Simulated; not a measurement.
The numbers below are computed, except where a source is named.
The antimony ion Sb2+, 49 electrons, occupied as [Kr] 4d10 5p1 4f2 (not the ground configuration).

Code: a radial shooting solver on a logarithmic mesh with Libxc functionals. Model: scalar-relativistic Kohn-Sham, SCAN, spin-polarised, spherical densities, finite nucleus; open shells are filled with parallel spins first (spin-orbit coupling, left out, can overturn this in heavy ions); meta-GGA in the generalised Kohn-Sham scheme; Fermi nuclear charge, rms radius 4.6802 fm.

Energy parts (hartree):
total: -6479.72531
kinetic: 6777.11458
electron-nucleus: -15621.59585
Hartree: 2535.03099
exchange-correlation: -170.27503

Orbitals (lengths in bohr, moments of r in powers of bohr; r(90%) holds 90 % of the orbital's charge):
| orbital | occ. | eigenvalue (hartree) | <r^2> | r(90%) |
|---|---|---|---|---|
| 1s up | 1 | -1116.758 | 0.001094 | 0.0511 |
| 1s down | 1 | -1116.756 | 0.001094 | 0.0511 |
| 2s up | 1 | -171.4507 | 0.01771 | 0.189 |
| 2s down | 1 | -171.4506 | 0.01771 | 0.189 |
| 2p up | 3 | -153.8918 | 0.01401 | 0.174 |
| 2p down | 3 | -153.8910 | 0.01401 | 0.174 |
| 3s up | 1 | -34.70688 | 0.1243 | 0.485 |
| 3s down | 1 | -34.70549 | 0.1243 | 0.485 |
| 3p up | 3 | -28.93281 | 0.1250 | 0.493 |
| 3p down | 3 | -28.93106 | 0.1250 | 0.493 |
| 3d up | 5 | -20.15630 | 0.1106 | 0.480 |
| 3d down | 5 | -20.15466 | 0.1106 | 0.480 |
| 4s up | 1 | -6.64660 | 0.7076 | 1.14 |
| 4s down | 1 | -6.64097 | 0.7078 | 1.14 |
| 4p up | 3 | -4.86999 | 0.8259 | 1.25 |
| 4p down | 3 | -4.86391 | 0.8243 | 1.25 |
| 4d up | 5 | -2.27515 | 1.209 | 1.56 |
| 4d down | 5 | -2.26062 | 1.186 | 1.54 |
| 5p up | 1 | -0.95335 | 6.237 | 3.41 |
| 4f up | 2 | -0.28132 | 18.50 | 6.25 |

The highest occupied level is 4f up at -7.655 eV. The spin density at the nucleus is 0.4698 e/bohr^3 (1s -0.0937, 2s 0.0806, 3s 0.0672, 4s 0.4158). The electron density at the nucleus is 2.149e+05 e/bohr^3 (large components only). The density falls to 0.001 e/bohr^3 at r = 5.06 bohr.

Empty levels of this run are not shown, since the potential may be unsettled where no density lies.

The calculation behind this took 0.2 s of wall time on one thread (processor not recorded).
